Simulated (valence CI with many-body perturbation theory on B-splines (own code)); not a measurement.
# No96+: E2, E3, M1, M2 decay

Method: relativistic CI+MBPT: four valence electrons over a frozen Dirac-Fock core [He], a basis of 11 s, 11 p, 10 d, 8 f, 5 g, 2 h functions for each j, with the one-electron correlation potential Σ1, the two-electron term Σ2, the three-electron term Σ3, Breit, model QED; selected CI, second order for the rest, scaled by the run's own slope (own B-spline code, finite nucleus).

The last digits are not significant, and no measured levels were compared; by estimate large intervals hold to a few tenths of a per cent, small ones and those within an open d or f shell to about a per cent. Among the levels kept, up to 1000 cm⁻¹ of a level comes from second order outside the variational space, and about a tenth of that is noise between levels of different J, which matters for small intervals.

Lines 51 to 100 of 112 in falling wavelength, among levels below 34770 eV, chosen from the decays that carry over 1 % of a level's rate. Wavelengths and rates use the calculated energies. Electric multipoles are in the length gauge with retardation, E1 and E2 with the static RPA response of the core. M1 uses the relativistic operator with retardation. Weak lines are less certain than strong ones. Lines between different terms over intervals too small for the method are left out, as are lines whose strength nearly cancels. The highest levels of a list are the least certain.

Levels are named by their leading jj configuration (3d3/2^4 stands for four electrons in 3d with j = 3/2), which in mixed levels can hold well under half, so a name can repeat and another be missing. Letters in brackets count levels of one name in rising energy.

```tsv
λ vac (nm)	Upper	Lower	Type	A (s⁻¹)	Branch %
0.04897	(2s 2p1/2^2 4p3/2) J=2	(2s 2p1/2^2 2p3/2) J=2	E2	3.01e+12	1.6
0.04893	(2s^2 2p1/2 4p3/2) J=1	(2s^2 2p1/2 2p3/2) J=2	E2	2.31e+12	1.2
0.04893	(2s^2 2p1/2 4p3/2) J=2	(2s^2 2p1/2 2p3/2) J=2	E2	2.93e+12	1.5
0.04891	(2s^2 2p1/2 4p3/2) J=1	(2s^2 2p1/2 2p3/2) J=1	E2	2.19e+12	1.2
0.04882	(2s 2p1/2 2p3/2 3p3/2) J=3 [a]	(2s 2p1/2^2 2p3/2) J=2	E2	2.96e+12	2.3
0.04875	(2s 2p1/2 2p3/2 3p3/2) J=4	(2s 2p1/2^2 2p3/2) J=2	E2	1.11e+13	16.6
0.04874	(2s 2p1/2 2p3/2 3p3/2) J=2 [a]	(2s 2p1/2^2 2p3/2) J=2	E2	9.16e+12	1.1
0.04869	(2s^2 2p1/2 3p3/2) J=2	(2s^2 2p1/2^2) J=0	E2	1.07e+13	15.2
0.04868	(2s^2 2p1/2 3p3/2) J=1	(2s^2 2p1/2^2) J=0	M1	1.41e+12	2.3
0.04859	(2s 2p1/2^2 4f7/2) J=3	(2s 2p1/2^2 2p3/2) J=1	E2	3.46e+13	1.3
0.04851	(2s^2 2p3/2 3p3/2) J=3	(2s^2 2p1/2 2p3/2) J=2	E2	6.15e+12	6.8
0.04851	(2s^2 2p3/2 3p3/2) J=3	(2s^2 2p1/2 2p3/2) J=2	M1	1.09e+12	1.2
0.04851	(2s^2 2p3/2 3p3/2) J=1	(2s^2 2p1/2 2p3/2) J=2	E2	1.17e+13	13.4
0.04849	(2s^2 2p3/2 3p3/2) J=3	(2s^2 2p1/2 2p3/2) J=1	E2	9.30e+12	10.3
0.04848	(2s^2 2p3/2 3p3/2) J=1	(2s^2 2p1/2 2p3/2) J=1	E2	1.32e+12	1.5
0.04848	(2s^2 2p3/2 3p3/2) J=1	(2s^2 2p1/2 2p3/2) J=1	M1	9.19e+11	1.0
0.04842	(2s^2 2p3/2 3p3/2) J=2	(2s^2 2p1/2 2p3/2) J=2	E2	1.08e+13	9.8
0.04841	(2s^2 2p3/2 3d5/2) J=4	(2s 2p1/2^2 2p3/2) J=2	E2	2.48e+12	33.2
0.04839	(2s^2 2p3/2 3p3/2) J=2	(2s^2 2p1/2 2p3/2) J=1	E2	5.40e+12	4.9
0.04833	(2s^2 2p3/2 3p3/2) J=0	(2s^2 2p1/2 2p3/2) J=2	E2	1.35e+13	12.5
0.04833	(2s 2p1/2^2 4f7/2) J=4	(2s 2p1/2^2 2p3/2) J=2	E2	4.69e+13	3.7
0.04831	(2s^2 2p3/2 3p3/2) J=0	(2s^2 2p1/2 2p3/2) J=1	M1	1.09e+12	1.0
0.04829	(2s^2 2p1/2 4f7/2) J=4	(2s^2 2p1/2 2p3/2) J=2	E2	4.74e+13	3.8
0.04826	(2s^2 2p1/2 4f7/2) J=3	(2s^2 2p1/2 2p3/2) J=1	E2	3.95e+13	3.2
0.04770	(2s 2p1/2 2p3/2 3d5/2) J=5	(2s 2p1/2^2 2p3/2) J=2	E3	2.80e+11	12.3
0.04760	(2s 2p1/2 2p3/2 3d3/2) J=2 [a]	(2s^2 2p1/2 2p3/2) J=1	E2	3.00e+13	1.3
0.04760	(2p1/2^2 2p3/2 3d3/2) J=2	(2s 2p1/2^2 2p3/2) J=1	E2	3.14e+13	2.7
0.04760	(2s 2p1/2 2p3/2 3d3/2) J=0 [a]	(2s^2 2p1/2 2p3/2) J=2	E2	6.02e+12	1.1
0.04759	(2s 2p1/2 2p3/2 3d3/2) J=3 [a]	(2s^2 2p1/2 2p3/2) J=1	E2	4.70e+13	4.3
0.04758	(2p1/2^2 2p3/2 3d3/2) J=3	(2s 2p1/2^2 2p3/2) J=1	E2	5.63e+13	7.3
0.04757	(2s 2p1/2^2 3d3/2) J=2	(2s^2 2p1/2^2) J=0	E2	7.40e+13	6.7
0.04755	(2s 2p1/2 2p3/2 3d3/2) J=4	(2s^2 2p1/2 2p3/2) J=2	E2	7.30e+13	20.4
0.04746	(2s^2 2p3/2 3d5/2) J=4	(2s^2 2p1/2 2p3/2) J=2	M2	6.70e+11	9.0
0.04746	(2s^2 2p3/2 3d5/2) J=4	(2s^2 2p1/2 2p3/2) J=2	E3	1.16e+11	1.6
0.04744	(2s^2 2p3/2 3d5/2) J=4	(2s^2 2p1/2 2p3/2) J=1	E3	2.07e+11	2.8
0.04734	(2p1/2^2 2p3/2 3d3/2) J=2	(2s 2p1/2^2 2p3/2) J=2	E2	6.76e+13	5.8
0.04733	(2s 2p1/2 2p3/2 3d3/2) J=2 [c]	(2s^2 2p1/2 2p3/2) J=2	E2	2.59e+13	1.8
0.04733	(2p1/2^2 2p3/2 3d3/2) J=3	(2s 2p1/2^2 2p3/2) J=2	E2	4.28e+13	5.5
0.04732	(2s 2p1/2 2p3/2 3d3/2) J=3 [c]	(2s^2 2p1/2 2p3/2) J=2	E2	2.74e+13	2.8
0.04731	(2p1/2^2 2p3/2 3d3/2) J=1	(2s 2p1/2^2 2p3/2) J=2	E2	9.05e+13	4.3
0.04730	(2s 2p1/2 2p3/2 3d3/2) J=2 [c]	(2s^2 2p1/2 2p3/2) J=1	E2	3.02e+13	2.1
0.04730	(2s 2p1/2 2p3/2 3d3/2) J=3 [c]	(2s^2 2p1/2 2p3/2) J=1	E2	1.02e+13	1.0
0.04729	(2p1/2^2 2p3/2 3d3/2) J=0	(2s 2p1/2^2 2p3/2) J=2	E2	9.97e+13	20.8
0.04728	(2s 2p1/2 2p3/2 3d3/2) J=1 [c]	(2s^2 2p1/2 2p3/2) J=1	E2	6.06e+13	2.1
0.04686	(2s 2p1/2 2p3/2 3d5/2) J=4 [a]	(2s^2 2p1/2 2p3/2) J=2	E2	3.88e+12	3.0
0.04678	(2p1/2^2 2p3/2 3d5/2) J=2	(2s 2p1/2^2 2p3/2) J=1	E2	6.75e+13	1.5
0.04677	(2s 2p1/2 2p3/2 3d5/2) J=2 [a]	(2s^2 2p1/2 2p3/2) J=1	E2	6.99e+13	1.4
0.04673	(2s 2p1/2^2 3d5/2) J=2	(2s^2 2p1/2^2) J=0	E2	1.26e+14	2.2
0.04672	(2s 2p1/2 2p3/2 3d5/2) J=3 [b]	(2s^2 2p1/2 2p3/2) J=2	E2	6.19e+13	1.1
0.04671	(2s 2p1/2 2p3/2 3d5/2) J=1 [a]	(2s^2 2p1/2 2p3/2) J=1	E2	1.02e+14	1.9
```

The run behind this took 1.7 min of wall time on one thread of Arm Neoverse V1. The host was shared with other jobs, which can slow a run.
